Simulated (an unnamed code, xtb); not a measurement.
One start relaxed at several levels (xtb for GFN2-xTB, else the unnamed code in def2-TZVP; the unnamed code runs restricted): C6H8 (intended: SMILES C1=C=CCCC1), force-field geometry of the drawing.

```xyz
14

C     -0.3657     1.1491    -1.1996
C     -1.1105     1.0602    -0.1565
C     -1.3234     0.4650     0.9620
C     -0.3185    -0.6534     1.1651
C      0.9821    -0.4777     0.2839
C      0.7157     0.0852    -1.1690
H     -0.6953     1.6346    -2.1082
H     -2.2792     0.5032     1.4668
H     -0.8071    -1.6160     0.9015
H     -0.0321    -0.6963     2.2373
H      1.5185    -1.4481     0.2145
H      1.6553     0.2354     0.8079
H      0.4030    -0.7516    -1.8298
H      1.6574     0.5105    -1.5759
```
Charge 0, spin multiplicity 1.

Bonds are judged by distance (1.2 times the sum of covalent radii, 1.32 for bridging hydrogen, 1.5 where pieces are held stiffly; atoms across a flat four-ring of two O, N, S or halogen bridges, and doubly bridged s-block atoms, are not joined).

| level | first stationary point | lowering from it (kcal/mol) | final structure | point group | C–C bonds (Å) | C–H bonds (Å) | lowest mode (cm⁻¹) | rough cost (core-s, shared machine) |
|---|---|---|---|---|---|---|---|---|
| GFN2-xTB | minimum | 0.0 | same bonds | C2 | 1.313 to 1.561 | 1.074 to 1.091 | 51 | - |
| PBE-D3(BJ) | minimum | 0.0 | same bonds | C1 | 1.323 to 1.563 | 1.092 to 1.103 | 124 | 500 |
